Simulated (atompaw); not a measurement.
## Building the PAW (atompaw) potential for lithium (LDA (PW92), non-relativistic).

Li (Z = 3), PAW, made with atompaw 4.2.0.5 (LDA (PW92), non-relativistic). Core [He], reference 2s0.75 2p0.25. Waves: 2s (bound): rc 3.00 bohr; 2s channel at 0.3 Ry: rc 3.00 bohr; 2p (bound): rc 3.00 bohr; 2p channel at 1.65 Ry: rc 3.00 bohr; 3d channel at 0.25 Ry: rc 3.00 bohr; 3d channel at 3 Ry: rc 3.00 bohr. Local part: vpsmatchnc scheme with l = 3 at 0 Ry, radius 2.55 bohr. Core correction: smooth core density matched at 2.65 bohr. Augmentation charge: sinc compensation charge, radius 2.70 bohr; PAW radius 3.00 bohr; waves and projectors: custom rrkj gramschmidtortho.

Results:

| Property | Result |
| --- | --- |
| Cutoffs needed | 6 Ry and 6 Ry (the cutoffs (Ry, on a coarse ladder) from which the occupation-weighted sum of valence levels, in a spherical-Bessel basis at the reference potential, stays within 10 and 1 mRy of its value at 400 Ry) |
| Ghost test | no extra level below or beside the all-electron valence levels (s, p, d, f tested) (spherical-Bessel basis up to 400 Ry, 20 bohr box) |
| Lowest eigenvalue of the overlap operator | 0.02 (d channel) |
| Overlap eigenvalues printed by atompaw (projector basis) | 0.00183, 0.0648, 0.372, 3.38, 68.8, 974 |
| Share of each valence orbital outside the PAW sphere | 2s 67 %, 2p 79 % |

Generation and tests took about 0.59 s on one core of a shared server CPU.
